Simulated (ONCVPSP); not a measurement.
Logarithmic derivatives: plutonium, ONCV

| Property | Result |
| --- | --- |
| Element | plutonium |
| Generator | ONCVPSP 4.0.1 |
| Type | optimised norm-conserving Vanderbilt (ONCV) |
| Functional | PBE |
| Relativity | scalar-relativistic |
| Frozen core | [Xe] 4f14 5d10 |
| Valence charge | 16 |
| Reference configuration | 5f6 6s2 6p6 7s1.5 (charge +0.5) |
| Partial waves | 6s+7s: rc 2.40 bohr, ncon 4, nbas 8, qcut 6 1/bohr, 2 projectors; 6p: rc 1.90 bohr, ncon 4, nbas 7, qcut 4.1 1/bohr, 2 projectors, debl 1 Ha; d scattering state at 0.42 Ha: rc 2.55 bohr, ncon 3, nbas 6, qcut 4.5 1/bohr, 2 projectors, debl 1 Ha; 5f: rc 1.30 bohr, ncon 4, nbas 8, qcut 9.4 1/bohr, 1 projector |
| Local potential | polynomial inside 0.95 bohr (lpopt 5, dvloc0 0 Ha) |
| Core correction | polynomial model core, fcfact 0.45 |

In the d channel the program set the typed energies aside and used 0.050, 1.050 Ha.

The phase is arctan(r·R′/R) of the radial function R(r), unwrapped; energies in Ha, scanned from -3 to 5 Ha. A pole is an energy at which the radial function vanishes at the test radius. The pseudo phase is shifted by a multiple of π to meet the all-electron one at the reference energy, and phase errors are pseudo minus all-electron; the curves can meet again beyond the range given. Levels narrower than the energy grid can be missing from the lists of poles. n/a: not evaluated, since a narrow level or a reset projector energy made the automatic matching unsafe.

| channel | radius (bohr) | reference energy (Ha) | poles, all-electron | poles, pseudo | unbroken range about the reference energy with phases within 0.05 rad | phase error 1 Ha above the reference energy (rad) |
| --- | --- | --- | --- | --- | --- | --- |
| s | 2.44 | -0.23 | -1.76, 2.83 | -1.76, 2.69, 4.51 | below 3.3 | -0.002 |
| p | 1.93 | -0.93 | 0.59 | 0.59 | below 3.5 | +0.000 |
| d | 2.59 | 0.05 | 0.81 | 0.81, 4.95 | n/a | n/a |
| f | 1.32 | -0.18 | 2.09 | 2.14 | the whole range | +0.001 |

Note: ghosts flagged at negative energy: s at -455.0 eV, p at -174.2 eV, d at -27.3 eV; GHOST(+) flagged for s at 108.7 eV. A true bound ghost makes a file unfit for plane-wave use.

Phases in the p channel:

```json
{"E (Ha)": "-2.98", "all-electron": "1.131", "pseudo": "1.131"}
{"E (Ha)": "-2.54", "all-electron": "0.998", "pseudo": "0.997"}
{"E (Ha)": "-2.10", "all-electron": "0.713", "pseudo": "0.713"}
{"E (Ha)": "-1.66", "all-electron": "0.012", "pseudo": "0.011"}
{"E (Ha)": "-1.22", "all-electron": "-0.846", "pseudo": "-0.846"}
{"E (Ha)": "-0.78", "all-electron": "-1.230", "pseudo": "-1.230"}
{"E (Ha)": "-0.34", "all-electron": "-1.401", "pseudo": "-1.401"}
{"E (Ha)": "0.10", "all-electron": "-1.498", "pseudo": "-1.498"}
{"E (Ha)": "0.54", "all-electron": "-1.565", "pseudo": "-1.565"}
{"E (Ha)": "0.98", "all-electron": "-1.618", "pseudo": "-1.618"}
{"E (Ha)": "1.42", "all-electron": "-1.668", "pseudo": "-1.668"}
{"E (Ha)": "1.86", "all-electron": "-1.720", "pseudo": "-1.721"}
{"E (Ha)": "2.30", "all-electron": "-1.785", "pseudo": "-1.787"}
{"E (Ha)": "2.74", "all-electron": "-1.878", "pseudo": "-1.882"}
{"E (Ha)": "3.18", "all-electron": "-2.037", "pseudo": "-2.053"}
{"E (Ha)": "3.62", "all-electron": "-2.391", "pseudo": "-2.452"}
{"E (Ha)": "4.06", "all-electron": "-3.222", "pseudo": "-3.380"}
{"E (Ha)": "4.50", "all-electron": "-3.981", "pseudo": "-4.077"}
{"E (Ha)": "4.94", "all-electron": "-4.288", "pseudo": "-4.343"}
```

The phases are scanned on a grid, which can step over a narrow ghost, so a range of agreement may be shorter than given.

Timing: the ONCVPSP run behind this took 4.6 s (wall time) on one thread (processor not recorded).
